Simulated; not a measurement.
`FBC(F)Cl` + `CC1N[SiH2]1` → `FBC1N[SiH2]1` + `CC(F)Cl`  (formal exchange of groups at a B–C bond)

Program: an electronic-structure code. Geometries: PBE0-D4/def2-TZVP. ΔE: electronic, gas phase. CCSD(T)/CBS adds triple-zeta CCSD(T) − MP2 to the extrapolated MP2 energy (def2 sets, frozen cores). Functionals use def2-TZVPP. B3LYP here is the variant with VWN-RPA as its local correlation; programs differ in this. Each species was taken in one conformer, which may not be the lowest.

```
             level  ΔE (kJ/mol)  difference from CCSD(T)/CBS
            PBE-D4        -51.1                          3.8
         r2SCAN-D4        -56.1                         -1.2
           PBE0-D4        -53.8                          1.1
          B3LYP-D4        -51.3                          3.6
           ωB97X-V        -52.6                          2.3
           ωB97M-V        -54.0                          0.9
            B2PLYP        -52.7                          2.2
               PBE        -51.1                          3.8
            r2SCAN        -56.1                         -1.2
              PBE0        -53.9                          1.0
             B3LYP        -51.3                          3.6
     HF/def2-TZVPP        -52.9                          2.0
    MP2/def2-TZVPP        -55.4                         -0.5
SCS-MP2/def2-TZVPP        -52.8                          2.1
   CCSD/def2-TZVPP        -52.4                          2.5
CCSD(T)/def2-TZVPP        -52.6                          2.3
     HF/def2-QZVPP        -53.2                          1.7
    MP2/def2-QZVPP        -56.8                         -1.9
SCS-MP2/def2-QZVPP        -54.1                          0.8
      HF/CBS(def2)        -53.2                          1.7
     MP2/CBS(def2)        -57.6                         -2.7
    CCSD/CBS(def2)        -54.7                          0.2
       CCSD(T)/CBS        -54.9                            0
```

Largest T1 diagnostic among the species: 0.013.

CCSD(T)/CBS has its own doubt, a few kJ/mol and more with outer-core shells, so smaller differences from it don't rank the levels.

Wall-clock times of runs on species here (7 to 11 atoms): PBE-D4/def2-TZVPP single point (4 runs), 2 to 3.9 s each on 2 to 4 threads; B3LYP-D4/def2-TZVPP single point (4 runs), 3.2 to 6.5 s each on 2 to 4 threads; wB97X-V/def2-TZVPP single point (4 runs), 6 to 12 s each on 2 to 4 threads; B97M-V/def2-TZVPP single point (3 runs), 6 to 15 s each on 2 threads; PBE0-D4/def2-TZVP relaxation (4 runs), 17 to 43 s each on 2 to 4 threads; PBE0-D4/def2-TZVP vibrational analysis (3 runs), 86 s to 3.3 min each on 2 threads. The processor was Arm Neoverse V1 (where recorded). Some hosts were shared with other jobs. The program was a development build.
